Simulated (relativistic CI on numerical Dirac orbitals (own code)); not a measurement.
Ds88+: computed level list

Computed by Dirac-Coulomb-Breit CI, orbitals from a KLI potential per configuration, a model potential for QED, unscaled Slater integrals (own radial code, finite nucleus).

Configuration list (outside the closed core [Ne]): 3s2.3p6.3d4, 3s2.3p5.3d5, 3s2.3p4.3d6, 3s.3p6.3d5, 3p6.3d6, 3s.3p5.3d6, 3s2.3p6.3d3.4s, 3s2.3p6.3d3.4p, 3s2.3p4.3d5.4s, 3s2.3p6.3d3.4d, 3s2.3p5.3d4.4s, 3s2.3p6.3d3.4f, 3s2.3p4.3d5.4p, 3s2.3p6.3d2.4s2, 3s2.3p5.3d4.4p, 3s2.3p6.3d2.4s.4p, 3s2.3p6.3d2.4s.4d, 3s2.3p6.3d3.5s, 3s2.3p6.3d2.4p2, 3s2.3p5.3d3.4s2, 3s.3p6.3d4.4s, 3s2.3p6.3d3.5p, 3s2.3p6.3d2.4p.4d, 3s2.3p5.3d3.4s.4p, 3s2.3p6.3d3.5d, 3s2.3p6.3d3.5g, 3p6.3d5.4s. Levels of other configurations are missing.

The lowest level is 3s2.3p6.3d4 3P_0, with 62 % of that term; Hund's rules for 3s2.3p6.3d4 give 5D with J = 0, of which the calculation keeps J, while another term leads.

```
No.  Configuration  Term  J  E (10³ cm⁻¹)   %  Next component (%)  Landé g  Lifetime (s)
  1    3s2.3p6.3d4    3P  0           0.0  62               21 5D                       
  2    3s2.3p6.3d4    5D  1        3624.5  50               50 3P    1.474      9.74e-10
  3    3s2.3p6.3d4    1G  4        3750.8  28               27 3F    1.025              
  4    3s2.3p6.3d4    1D  2        3837.2  23               21 3D    1.141      9.98e-07
  5    3s2.3p6.3d4    3F  3        3874.3  33               20 3G    1.061      8.63e-05
  6    3s2.3p6.3d4    5D  2        7347.6  63               16 3P    1.345      6.14e-10
  7    3s2.3p6.3d4    5D  0        7367.8  68               26 1S               4.91e-10
  8    3s2.3p6.3d4    3H  4        7379.4  41               29 5D    1.104      9.70e-10
  9    3s2.3p6.3d4    5D  3        7423.1  46               23 3G    1.182      9.83e-10
 10    3s2.3p6.3d4    3H  5        7431.0  65               35 3G    1.063      2.13e-09
 11    3s2.3p6.3d4    1I  6        7448.7  58               42 3H    1.040      3.88e-06
 12    3s2.3p6.3d4    3F  3        7556.5  44               28 3G    1.002      1.65e-09
 13    3s2.3p6.3d4    3D  1        7556.6  48               36 3P    0.985      1.16e-09
 14    3s2.3p6.3d4    3G  4        7562.0  48               44 1G    1.010      5.97e-09
 15    3s2.3p6.3d4    3F  2        7605.9  34               29 3P    1.040      3.50e-09
 16    3s2.3p6.3d4    3F  2        7787.2  58               25 3P    0.916      1.17e-09
 17    3s2.3p6.3d4    3F  4        7852.2  64               31 1G    1.145      4.14e-09
 18    3s2.3p5.3d5   3F°  4        7869.4  32              23 5D°    1.242      1.72e-11
 19    3s2.3p5.3d5   3P°  2        7950.1  24              19 3D°    1.200      1.62e-11
 20    3s2.3p6.3d4    1D  2        8062.9  58               21 3P    1.056      3.10e-08
 21    3s2.3p5.3d5   3D°  3        8087.3  30              16 3F°    1.229      1.56e-11
 22    3s2.3p6.3d4    1S  0        8327.9  65               35 3P               8.97e-09
 23    3s2.3p5.3d5   3D°  1        8484.7  32              21 3P°    1.031      1.04e-13
 24    3s2.3p6.3d4    5D  4       11121.9  45               24 3H    1.165      5.39e-10
 25    3s2.3p6.3d4    5D  3       11144.7  42               37 3F    1.229      4.90e-10
 26    3s2.3p6.3d4    3H  6       11194.4  58               42 1I    1.067      1.21e-09
 27    3s2.3p6.3d4    3G  5       11207.6  65               35 3H    1.112      9.64e-10
 28    3s2.3p6.3d4    3D  1       11222.6  38               31 3P    1.092      4.25e-10
 29    3s2.3p6.3d4    3F  2       11339.7  45               33 3P    1.021      6.74e-10
 30    3s2.3p6.3d4    3D  3       11356.3  36               28 1F    1.062      8.90e-10
 31    3s2.3p5.3d5   7P°  4       11415.1  28              26 5D°    1.312      1.08e-11
 32    3s2.3p6.3d4    1S  0       11461.7  57               37 3P               1.17e-09
 33    3s2.3p5.3d5   3H°  6       11516.1  41              26 5G°    1.142      2.05e-11
 34    3s2.3p5.3d5   3F°  3       11516.1  22              19 5P°    1.281      1.08e-11
 35    3s2.3p5.3d5   5F°  5       11523.6  29              26 3G°    1.220      1.62e-11
 36    3s2.3p5.3d5   3I°  7       11551.9  49              27 5H°    1.119      3.72e-11
 37    3s2.3p6.3d4    1G  4       11560.3  57               25 3F    1.033      1.11e-09
 38    3s2.3p5.3d5   3F°  2       11560.5  23              18 5P°    1.142      2.56e-12
 39    3s2.3p6.3d4    3F  3       11580.0  62               33 1F    1.038      9.80e-10
 40    3s2.3p6.3d4    3P  1       11598.2  83               14 3D    1.336      7.33e-10
 41    3s2.3p5.3d5   3P°  1       11601.7  28              25 5P°    1.337      1.20e-11
 42    3s2.3p5.3d5   3F°  4       11608.3  34              19 1G°    1.108      1.28e-11
 43    3s2.3p6.3d4    1D  2       11618.0  45               26 3P    1.096      1.10e-09
 44    3s2.3p5.3d5   3F°  3       11631.7  21              19 5D°    1.199      3.63e-12
 45    3s2.3p5.3d5   3H°  6       11712.5  45              22 1I°    1.114      3.51e-11
 46    3s2.3p5.3d5   3F°  4       11736.4  43              17 5F°    1.176      1.48e-12
 47    3s2.3p5.3d5   3P°  2       11753.5  22              13 3D°    1.312      6.60e-13
 48    3s2.3p5.3d5   3G°  5       11759.4  35              25 3H°    1.118      1.86e-12
 49    3s2.3p5.3d5   3D°  3       11770.5  32              25 3F°    1.187      1.68e-12
 50    3s2.3p5.3d5   3G°  4       11776.9  25              23 3F°    1.137      1.39e-11
 51    3s2.3p5.3d5   3G°  5       11800.3  41              25 3H°    1.092      6.37e-13
 52    3s2.3p5.3d5   3D°  2       11848.9  32              22 3F°    1.119      6.44e-13
 53    3s2.3p5.3d5   3D°  1       11883.9  36              25 1P°    0.891      5.94e-12
 54    3s2.3p5.3d5   3F°  2       11951.2  23              20 1D°    1.138      1.16e-12
 55    3s2.3p5.3d5   1F°  3       12017.8  18              18 3G°    1.138      2.74e-13
 56    3s2.3p5.3d5   3G°  5       12031.3  39              26 1H°    1.071      4.54e-13
 57    3s2.3p5.3d5   3P°  0       12093.5  56              43 5D°               1.08e-13
 58    3s2.3p5.3d5   3G°  4       12104.0  31              31 3F°    1.090      2.64e-13
 59    3s2.3p5.3d5   3D°  2       12107.6  37              23 3P°    1.143      1.62e-12
 60    3s2.3p5.3d5   3D°  1       12167.6  24              22 5P°    1.196      9.23e-14
 61    3s2.3p5.3d5   3P°  1       12250.0  40              29 3D°    1.019      2.56e-12
 62    3s2.3p5.3d5   3F°  3       12265.6  39              28 1F°    1.044      1.40e-12
 63    3s2.3p5.3d5   3F°  3       12273.9  24              22 3G°    1.040      9.92e-14
 64    3s2.3p5.3d5   1G°  4       12294.4  28              25 3H°    1.011      8.67e-14
 65    3s2.3p5.3d5   3P°  0       12302.4  76              16 5D°               4.71e-12
 66    3s2.3p5.3d5   3D°  2       12304.6  30              18 1D°    1.099      9.60e-14
 67    3s2.3p5.3d5   3F°  3       12379.7  29              23 3G°    1.023      1.01e-13
 68    3s2.3p5.3d5   3D°  1       12407.0  27              21 3P°    1.250      9.24e-14
 69    3s2.3p5.3d5   3D°  2       12429.3  31              26 3F°    1.053      9.76e-14
 70    3s2.3p6.3d4    3F  4       14995.6  44               19 1G    1.161      4.35e-10
```

Energies count from the lowest computed level; ° marks odd parity; lifetimes are radiative, by E1, M1, E2, M2 decay to levels of this space only; some are left blank where a channel outside the calculation adds to the decay or the decay crosses a small, uncertain gap.

The mean weight of the leading LS term, summed over parents, in these 70 levels is 41 %, and that of the leading jj configuration (from the same eigenvectors) 100 %, so jj coupling describes them better and the LS labels are nominal.

At this charge energies of transitions that change n are usually good to better than 1 %, and those within a shell (Δn = 0) to a few per cent.

LS names give the leading component of a level, which can be under half, so a name can repeat, a term be missing and a line seem to break the LS rules.

The run behind this took 16 s on one thread (processor not recorded).
